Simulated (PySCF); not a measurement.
Spectrum to structure. Computed with TDDFT PBE0/def2-SVPD, vertical, gas phase, core orbitals frozen in the response in PySCF. Geometries: PBE0-D3(BJ)/def2-SVP, one conformer each.

```tsv
state	ν̃ (cm⁻¹)	f	main configurations (H = HOMO, L = LUMO)
S1	51110	0.016	H→L (85%)
S2	52230	0.0013	H-1→L+3 (17%), H-1→L+1 (13%), H-2→L+4 (10%)
S3	53970	0.0022	H-1→L+1 (17%), H→L+2 (16%), H-1→L+3 (15%)
S4	54140	0.0012	H-1→L+2 (25%), H-1→L+4 (15%), H-2→L+1 (10%)
S5	56430	0.033	H→L+1 (56%), H→L+2 (14%)
S6	56810	0.017	H→L+2 (51%), H→L+1 (18%)
S7	57710	0.012	H-1→L (39%), H-1→L+1 (38%)
S8	58380	0.0083	H-2→L+1 (25%), H-1→L+1 (16%), H-1→L+3 (16%)
S9	58660	0.0006	H-2→L+1 (42%), H→L+3 (14%), H-1→L (13%)
S10	59860	0.015	H-2→L (57%)
```

Problem. Which candidate is it? All have the formula C7H13NSi.
A. `C=C1CC/C1=C\C[SiH2]N`
B. `CC#C[Si]1(N(C)C)CC1`
C. `C#C[C@@H]1C[Si@H](N)C[C@@H]1C`
D. `C1CC1C(=C)[SiH2]/N=C/C`

Solution. C. Its S1, at 6.34 eV, is the highest among the candidates; the nearest of the others has S1 at 5.25 eV. S1 is HOMO→LUMO (85%). Löwdin shares by element: HOMO nitrogen 40%, silicon 12%, hydrogen 10% or more, carbon 9% or more (atoms not listed hold the other 29%); LUMO hydrogen 30% or more, silicon 28%, nitrogen 13% (atoms not listed hold the other 29%). At the same level the other candidates give, for their lowest levels:
- `CC#C[Si]1(N(C)C)CC1`: 5.25 eV (f 0.001); 5.29 eV (f 0.003); 5.44 eV (f 0.060); 5.71 eV (f 0.175); 5.95 eV (f 0.026); T1 4.38 eV; HOMO -6.31, LUMO 0.12 eV
- `C=C([SiH2]/N=C/C)C1CC1`: 4.38 eV (f 0.000); 5.40 eV (f 0.002); 5.89 eV (f 0.001); 6.34 eV (f 0.146); 6.45 eV (f 0.145); T1 3.76 eV; HOMO -6.90, LUMO -0.60 eV
- `C=C1CC/C1=C\C[SiH2]N`: 4.66 eV (f 0.422); 5.48 eV (f 0.037); 5.66 eV (f 0.009); 6.05 eV (f 0.011); 6.25 eV (f 0.005); T1 2.71 eV; HOMO -6.12, LUMO -1.04 eV
Triplets come from the Tamm–Dancoff approximation.

Cost: 4 timed runs behind this (TDDFT PBE0/def2-SVPD; inputs of 22 atoms) took 3.4 to 17 min of wall time each, on one thread of Arm Neoverse N1 or Arm Neoverse V1. The hosts were shared, so the times are rough.
